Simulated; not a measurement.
Zn, 30 electrons, occupied as [Ar] 3d10 4s2 (the NIST ground configuration).

Method: scalar-relativistic Kohn-Sham, LB94 model potential, spin-polarised, spherical densities, finite nucleus; Fermi nuclear charge, rms radius 3.9283 fm; computed with a radial shooting solver on a logarithmic mesh with Libxc functionals.

Energy parts (eV):
kinetic: 49905.168
electron-nucleus: -118177.937
Hartree: 21357.238
(The LB94 potential has no energy functional, so no total or exchange-correlation energy is given.)

Orbitals (lengths in bohr, moments of r in powers of bohr; r(90%) holds 90 % of the orbital's charge):
| orbital | occ. | eigenvalue (eV) | r(90%) |
|---|---|---|---|
| 1s | 2 | -9607.333 | 0.0896 |
| 2s | 2 | -1180.994 | 0.348 |
| 2p | 6 | -1027.479 | 0.322 |
| 3s | 2 | -135.2479 | 1.03 |
| 3p | 6 | -89.8597 | 1.11 |
| 3d | 10 | -17.0364 | 1.55 |
| 4s | 2 | -10.5886 | 3.82 |
| 4p | 0 | -4.8918 | 5.69 |
| 5s | 0 | -2.4398 | 11.1 |
| 4d | 0 | -1.3040 | 15.4 |
| 4f | 0 | -0.6701 | 30.7 |

The highest occupied level is 4s at -10.589 eV. The density falls to 0.001 e/bohr^3 at r = 4.04 bohr. Summed over all electrons, <r^2> = 30.06 bohr^2, which gives a Langevin (diamagnetic) susceptibility term of -23.8 x 10^-6 cm^3/mol. The electron density at the nucleus is 2.534e+04 e/bohr^3 (large components only).

Cost: the run behind this took 4.4 s on one thread (processor not recorded).
